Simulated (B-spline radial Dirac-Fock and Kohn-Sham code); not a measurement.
## How the settings move the core levels of At⁶⁺

ΔSCF core binding energies without Breit or QED terms, calculated with an atomic code on a B-spline grid. Keys: rel is the Hamiltonian (dirac, or spin-free x2c and nr, where L3 and M5 stand for the whole 2p and 3d shells), method is hf or an exchange,correlation pair (spin-unpolarised, also for the hole states), nuc the nuclear model, radius_factor scales its radius, rmax is the box in bohr, h the logarithmic mesh step, order the B-spline order, points the quadrature points per cell, c_factor scales the speed of light, and damp, ndamp, maxit and tol steer the iteration. The run stops when the commutator error falls below 10·tol·max(1, Z/10), or the numerical noise floor, and the energy has settled to about 1e-8 Ha; the virial ratio is −V/T.

Base input:

```json
{"items": [{"Z": 85, "q": 6, "cfg": [[1, 0, 2], [2, 0, 2], [2, 1, 6], [3, 0, 2], [3, 1, 6], [3, 2, 10], [4, 0, 2], [4, 1, 6], [4, 2, 10], [4, 3, 14], [5, 0, 2], [5, 1, 6], [5, 2, 10], [6, 0, 1]], "A": 210, "rrms": 5.5391, "do": "settings", "holes": ["K", "L3", "M5"],
  "settings": [{"rel": "dirac", "method": "hf", "nuc": "fermi", "radius_factor": 1.0, "rmax": 45.0, "h": 0.3, "order": 8, "points": 10, "c_factor": 1.0, "maxit": 60, "damp": 0.5, "ndamp": 3, "tol": 1e-08}]}]}
```

The ground state converged in 10 iterations, with total energy -22901.99910 Ha, virial ratio 1.84857 and highest orbital energy -85.46 eV. ΔSCF binding energies: K (1s) 96360.5 eV, L3 (2p3/2) 14333.1 eV, M5 (3d5/2) 2867.6 eV.

Changes from the base run:

| changed setting | Δ total energy (Ha) | Δ K (eV) | Δ L3 (eV) | Δ M5 (eV) | iterations |
| --- | --- | --- | --- | --- | --- |
| rel = "nr" | ? | ? | ? | ? | ? |
| nuc = "sphere" | +0.01587 | -0.17 | 0.00 | 0.00 | 10 |
| order = 5 | +0.01342 | +0.01 | +0.02 | +0.02 | 10 |
| rel = "nr"; method = "pbesol"; order = 5 | +1643.71221 | -10587.36 | -167.93 | +50.86 | 10 |
| rmax = 80.0; order = 5; damp = 0.2 | +0.01342 | +0.01 | +0.02 | +0.02 | 9 |
| c_factor = 5.0 | +1589.48277 | -10253.70 | -107.35 | +71.30 | 10 |
| method = "pbesol" | -3.56325 | +33.79 | -51.78 | -22.14 | 10 |

Problem. What does the change rel = "nr" do?

Solution. The total energy moves by +1642.45980 Ha and the binding energies by K -10585.74 eV, L3 -112.87 eV, M5 +73.92 eV; the run takes 10 iterations.
